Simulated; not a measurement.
Calculated with an electronic-structure code (gas phase, PBE0-D4/def2-TZVP geometries, no zero-point term in ΔE). CBS: MP2 limit from def2 TZ/QZ plus the TZ coupled-cluster correction, frozen cores. This one scheme is used for every species. DFT in def2-TZVPP. No spin–orbit coupling; open shells (•) take unrestricted orbitals. For Ge outer-core shells are correlated without core-valence functions, which leaves a few kJ/mol of doubt a bond. Scalar relativity is left out up to krypton. Each species was taken in one conformer, which may not be the lowest.

Reaction (homolysis of the Ge–O bond): `C#C[O][GeH2][CH3]` → `[CH3][GeH2]`• + `C#C[O]`•

What is ΔE at CCSD(T)/CBS? (Best estimate.)

The program gave: +3.04 eV.

What do these levels give: PBE-D4, ωB97X-V, B2PLYP, r2SCAN, HF/def2-TZVPP, MP2/def2-TZVPP, SCS-MP2/def2-TZVPP, CCSD(T)/def2-TZVPP, HF/def2-QZVPP, MP2/def2-QZVPP, SCS-MP2/def2-QZVPP, HF/CBS(def2)? (An estimate is asked.)

Computed: PBE-D4 2.54, ωB97X-V 2.89, B2PLYP 2.74, r2SCAN 2.43, HF/def2-TZVPP 2.01, MP2/def2-TZVPP 3.23, SCS-MP2/def2-TZVPP 3.20, CCSD(T)/def2-TZVPP 2.92, HF/def2-QZVPP 2.01, MP2/def2-QZVPP 3.30, SCS-MP2/def2-QZVPP 3.28, HF/CBS(def2) 2.01 eV.

Largest T1 diagnostic among the species: 0.023.

The D4 term adds +0.14 eV with B3LYP and +0.08 eV with PBE0; it sums over pairs of atoms, weighted by their polarisabilities, and B3LYP, whose exchange is more repulsive, gets the larger term. In def2-TZVPP, CCSD(T) changes the Hartree–Fock value by +0.90 eV (the triples alone add +0.04 eV) and MP2 changes it by +1.22 eV; breaking electron pairs costs correlation energy, which Hartree–Fock lacks. From PBE to PBE0 (25 % exact exchange), in def2-TZVPP and without D4, ΔE moves by +0.13 eV.

B3LYP here is the variant with VWN-RPA as its local correlation; programs differ in this.

Wall times of runs on species here (4 to 11 atoms): PBE-D4/def2-TZVPP single point (3 runs), 1.9 to 3.2 s each on 2 to 4 threads; wB97X-V/def2-TZVPP single point (3 runs), 7 to 10 s each on 2 to 4 threads; PBE0-D4/def2-TZVP vibrational analysis (2 runs), 19 to 59 s each on 2 threads; CCSD(T)/def2-QZVPP single point, 97 s on 2 threads. The processor was Arm Neoverse V2 (where recorded). Some hosts were shared, and the program was a development build.
